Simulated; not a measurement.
Results of a calculation; reference values are marked as such.
Exchange energies: the exact (Fock) value of the Kohn-Sham orbitals and density-functional approximations, in hartree. Species: Tb4+ [Xe] 4f7; Be2+ [He]; Be [He] 2s2. Code: a radial shooting solver on a logarithmic mesh with Libxc functionals. Model: non-relativistic Kohn-Sham, LDA (Slater exchange, Perdew-Wang correlation), spin-polarised, spherical densities, point nucleus. Every spin shell is full or empty, so the densities are truly spherical. Functionals are evaluated on that one density, not self-consistently.

functional      Tb4+      Be2+        Be
exact       -241.301  -2.24605  -2.63650
LDA          -231.17   -1.9314   -2.2903
B88          -241.63   -2.2367   -2.6324
PBE          -240.59   -2.2101   -2.6111
PBEsol       -236.65   -2.1121   -2.4951
revPBE       -240.85   -2.2430   -2.6449
PW91         -241.56   -2.2169   -2.6202
OPTX         -245.34   -2.2400   -2.6375
WC           -239.75   -2.1647   -2.5556
G96          -242.52   -2.2454   -2.6318
APBE         -242.17   -2.2455   -2.6532
TPSS         -240.60   -2.2512   -2.6496
SCAN         -241.70   -2.2517   -2.6318
r2SCAN       -241.09   -2.2517   -2.6304
TASK         -236.55   -2.2517   -2.5810
MVS          -241.58   -2.2522   -2.6277

Cost: 3 timed runs behind this took 0.11 to 0.35 s of wall time each, on one thread (processor not recorded).
